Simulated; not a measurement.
## Molecular dynamics of ClF$_{2}$HSi

The input (input.yaml):

```yaml
crystal:
  periodic: [false, false, false]
  atoms:
    - { symbol: Si, position_ang: [-0.007173, -0.013004, 0.018315] }
    - { symbol: Cl, position_ang: [0.007617, 0.013037, 2.048989] }
    - { symbol: F, position_ang: [1.490278, 0.014056, -0.501052] }
    - { symbol: F, position_ang: [-0.732381, 1.297312, -0.501292] }
    - { symbol: H, position_ang: [-0.695541, -1.205401, -0.480159] }
basis:
  gaussian: { orbitals: "6-31G*" }
hamiltonian:
  xc: cam_b3lyp
  dispersion: d4
md:
  timestep: 2.0
  n_steps: 40
  ensemble: nve
  temperature: 700.0
  initial_velocities: maxwell_boltzmann
  seed: 976486
```

Launched with:

```bash
$ dft run input.yaml --threads 2 --pin off --max-ram 3072MiB --backend cpu --events-out ev --progress --plain --runs-dir out
```

It starts from a relaxed structure.

Output, in part (step lines, the closing report, with atoms numbered from 0):

```
md step     0: t =     0.00 fs  T =   700.0 K  F+E_penalty+E_count = -25853.31579822 eV  E_kin = 0.271446 eV  conserved = -25853.04435223 eV  (25 SCF iters)
[... lines left out ...]
Total energy: -25853.23263007 eV, -950.0887752045 hartree
Atom 0 at     0.014739     0.012120     0.030673 Å, force    -0.690518    -0.963319    -0.575335 eV/Å
Atom 1 at     0.004899     0.022450     2.007460 Å, force     0.049810     0.006651     1.307112 eV/Å
Atom 2 at     1.491143    -0.021882    -0.478013 Å, force     0.955316     0.300308    -0.346634 eV/Å
Atom 3 at    -0.762271     1.275862    -0.463600 Å, force    -0.176610     0.933889    -0.381073 eV/Å
Atom 4 at    -0.663424    -1.154839    -0.508622 Å, force    -0.137997    -0.277528    -0.004070 eV/Å
Dipole moment:    -0.082429    -0.160354    -0.079421 e Å
```

The steps, from the saved trajectory:

```
time (fs)  T (K)  potential energy less start (eV)  conserved less start (meV/atom)
        0    700                             0.000                             0.00
        2    634                             0.028                             0.55
        4    513                             0.077                             0.96
        6    406                             0.117                             0.64
        8    279                             0.167                             0.72
       10    167                             0.215                             1.57
       12    177                             0.208                             0.97
       14    236                             0.183                             0.54
       16    271                             0.172                             1.01
       18    337                             0.146                             0.94
       20    419                             0.111                             0.30
       22    422                             0.110                             0.52
       24    385                             0.128                             1.19
       26    389                             0.123                             0.57
       28    369                             0.132                             0.66
       30    326                             0.151                             1.19
       32    336                             0.146                             0.95
       34    360                             0.134                             0.40
       36    327                             0.149                             0.87
       38    293                             0.163                             1.01
       40    274                             0.167                             0.43
       42    204                             0.197                             0.90
       44    147                             0.221                             1.33
       46    170                             0.210                             0.92
       48    215                             0.191                             0.63
       50    249                             0.181                             1.31
       52    355                             0.139                             0.91
       54    476                             0.088                             0.31
       56    523                             0.072                             0.76
       58    550                             0.063                             0.90
       60    576                             0.050                             0.33
       62    519                             0.072                             0.32
       64    392                             0.125                             1.16
       66    304                             0.158                             0.83
       68    235                             0.184                             0.76
       70    175                             0.210                             1.32
       72    202                             0.199                             1.22
       74    300                             0.158                             0.58
       76    373                             0.130                             0.70
       78    429                             0.110                             0.98
       80    490                             0.083                             0.34
```

All steps were run. The conserved energy stayed within 1.6 meV per atom of its start (net change 0.34 meV per atom), so the integration is sound. Over the second half the temperature averaged 0.49 of the 700 K drawn at the start: a run that starts near a minimum puts about half its kinetic energy into the potential. A step of 2 fs is long for free X–H stretches (periods near 10 fs) and can bias their spread and the temperature. A run of 0.08 ps of so small a system gives no equilibrium averages.

The same pairs are bonded in the first frame and the last. Pairs count as bonded within 1.25 times the sum of covalent radii (0.12 Å more for H–H).

Last frame:

```xyz
5
Properties=species:S:1:pos:R:3
Si 0.015 0.012 0.031
Cl 0.005 0.022 2.007
F 1.491 -0.022 -0.478
F -0.762 1.276 -0.464
H -0.663 -1.155 -0.509
```

Run time: 61 s on 2 threads of Arm Neoverse V1 (shared host), peak memory 0.14 GiB.
